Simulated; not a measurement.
C2H10NSbSi, SMILES `C[N](C)[SbH][SiH3]`. Charge 0, multiplicity 1. Sb: def2 effective core potential.

| atom | x (Å) | y (Å) | z (Å) |
| --- | --- | --- | --- |
| C1 | 1.432 | -1.460 | -0.982 |
| N2 | 0.469 | -0.673 | -0.241 |
| C3 | 1.074 | -0.022 | 0.896 |
| Sb4 | -0.797 | 0.418 | -1.415 |
| Si5 | -2.470 | 1.016 | 0.454 |
| H6 | 2.285 | -0.873 | -1.362 |
| H7 | 0.955 | -1.953 | -1.833 |
| H8 | 1.841 | -2.245 | -0.333 |
| H9 | 0.323 | 0.498 | 1.492 |
| H10 | 1.549 | -0.773 | 1.541 |
| H11 | 1.850 | 0.712 | 0.618 |
| H12 | -0.022 | 1.953 | -1.241 |
| H13 | -3.243 | -0.199 | 0.825 |
| H14 | -3.410 | 2.030 | -0.098 |
| H15 | -1.836 | 1.573 | 1.679 |

What are the harmonic wavenumbers in cm⁻¹ at PBE0-D4/def2-TZVP (finite differences of forces, unscaled)? (Best estimate.)

Computed: 38, 77, 122, 180, 235, 260, 272, 306, 322, 402, 493, 530, 613, 646, 859, 934, 940, 983, 1079, 1115, 1157, 1227, 1262, 1435, 1460, 1469, 1479, 1491, 1508, 1876, 2208, 2222, 2229, 2951, 2953, 3032, 3036, 3107, 3120.

Is this a minimum?

Yes, all 39 modes are real.

Give the ideal-gas thermochemistry at 298.15 K and 1 bar (rigid rotor, harmonic oscillator; point group C1, symmetry number 1).

Zero-point energy 296.8 kJ/mol; H(298) − E = 323.9 kJ/mol; entropy 404.8 J/(mol·K), of which translation 174.8, rotation 119.7, vibration 110.3; G(298) − E = 203.2 kJ/mol. Modes under 100 cm⁻¹ are hindered rotations or soft bends, so the harmonic entropy is rough.

And at 400, 500, 600, 800 and 1000 K?


```tsv
T (K)	H − E (kJ/mol)	S (J/mol/K)	G − E (kJ/mol)
400	339.7	450.2	159.6
500	357.8	490.5	112.5
600	378.1	527.5	61.6
800	424.4	593.9	-50.7
1000	476.5	651.9	-175.4
```

Rotational constants (cm⁻¹)?

0.09705, 0.04982, 0.03602.

Wall times of runs on this molecule (15 atoms): PBE0-D4/def2-TZVP relaxation, 87 s; PBE0-D4/def2-TZVP vibrational analysis, 6 min. They ran on 4 threads of Arm Neoverse V2. The hosts were shared with other jobs. The program was a development build.
